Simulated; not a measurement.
Reactions of CH$_{4}$ClFSeSi (`C[Se][SiH](F)Cl`).

Calculated with an electronic-structure code (gas phase, PBE0-D4/def2-TZVP geometries, no zero-point term in ΔE). CBS: MP2 limit from def2 TZ/QZ plus the TZ coupled-cluster correction, frozen cores. This one scheme is used for every species. For Se outer-core shells are correlated without core-valence functions, which leaves a few kJ/mol of doubt a bond. Scalar relativity is left out up to krypton. One conformer a species, not always the lowest.

Order these by ΔE at CCSD(T)/CBS, lowest first. (Estimate.)
A. `C[Se][SiH](F)Cl` + CH₄ → `C[SiH](F)Cl` + `C[SeH]`
B. `C[Se][SiH](F)Cl` + `C[SiH2]C` → `C[Se]C` + `C[SiH2][SiH](F)Cl`
C. `C[Se][SiH](F)Cl` + `NB1CO1` → `C[Se]B1CO1` + `N[SiH](F)Cl`
D. `C[Se][SiH](F)Cl` + H₂ → `C[SeH]` + `F[SiH2]Cl`
E. `C[Se][SiH](F)Cl` + `FB(F)Cl` → `C[Se]B(F)F` + `F[SiH](Cl)Cl`
F. `C[Se][SiH](F)Cl` + `O[SiH3]` → `F[SiH](Cl)O[SiH3]` + `C[SeH]`
G. `C[Se][SiH](F)Cl` + `O[SiH2][SiH](O)Cl` → `O[Si@H](Cl)[Si@H](F)Cl` + `C[Se][SiH2]O`

F (-0.75 eV), E (-0.21 eV), G (+0.02 eV), C (+0.25 eV), D (+0.49 eV), A (+0.60 eV), B (+1.16 eV).

Largest T1 diagnostic: 0.013, for `NB1CO1`.

Wall-clock times of runs on species here (2 to 11 atoms): PBE0-D4/def2-TZVP relaxation (20 runs), 0.15 s to 1.7 min each; PBE0-D4/def2-TZVP vibrational analysis (15 runs), 0.15 s to 5.1 min each. They ran on 2 to 4 threads of various AMD EPYC and Arm Neoverse processors (where recorded). Some hosts were shared with other jobs. The program was a development build.
